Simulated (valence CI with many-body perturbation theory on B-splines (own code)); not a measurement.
Rn XLVII in brief

Level of theory: relativistic CI+MBPT: four valence electrons over a frozen Dirac-Fock core [Kr], a basis of 7 s, 7 p, 8 d, 6 f, 4 g, 1 h functions for each j, with the one-electron correlation potential Σ1, the two-electron term Σ2, the three-electron term Σ3, Breit, model QED; selected CI, second order for the rest, scaled by the run's own slope (own B-spline code, finite nucleus).

The last digits are not significant, and no measured levels were compared; by estimate large intervals hold to a few tenths of a per cent, small ones and those within an open d or f shell to about a per cent. Excitations out of the core, of the other parity, are not computed and may begin above about 163 eV (a cautious bound); beyond it only levels of the ground parity were kept, without lifetimes.

Levels are named by their leading jj configuration (3d3/2^4 stands for four electrons in 3d with j = 3/2), which in mixed levels can hold well under half, so a name can repeat and another be missing.

Rates and lifetimes use the calculated energies. Strong lines usually hold to 10 to 20 %, long lifetimes can be off by a factor of two.

Problem. What is the ground level?

Solution. (4d3/2^4) J=0, composition 60 % 4d⁴ ³P + 25 % 4d⁴ ⁵D + 15 % 4d⁴ ¹S.

Problem. Name the longest-lived excited levels whose lifetime is computed, and their main decay.

Solution. (4d3/2^3 4d5/2) J=3 at 364760 cm⁻¹ lives 9.76 ms, mostly by M1 to (4d3/2^3 4d5/2) J=4; (4d3/2^2 4d5/2^2) J=6 at 670990 cm⁻¹ lives 7.61 ms, mostly by E2 to (4d3/2^3 4d5/2) J=4. The lifetime of (4d3/2^3 4d5/2) J=4 is too uncertain to give, and may be longer.

Problem. What is the ionisation energy?

Solution. 2469.2 eV; NIST lists 2467 ± 4 eV (theoretical).

Problem. How well does LS coupling describe the low levels?

Solution. Among the lowest 20 levels the leading LS term, summed over configurations, holds 48 % on average. For single configurations the figures are 48 % in LS and 98 % in jj coupling. Terms mix most in the J = 4 level at 342550 cm⁻¹, where the leading one holds 28 %.

The calculation behind this needed 81 s (wall time) on one thread of Intel Xeon at 2.3 GHz. The host was shared, so the time is rough.
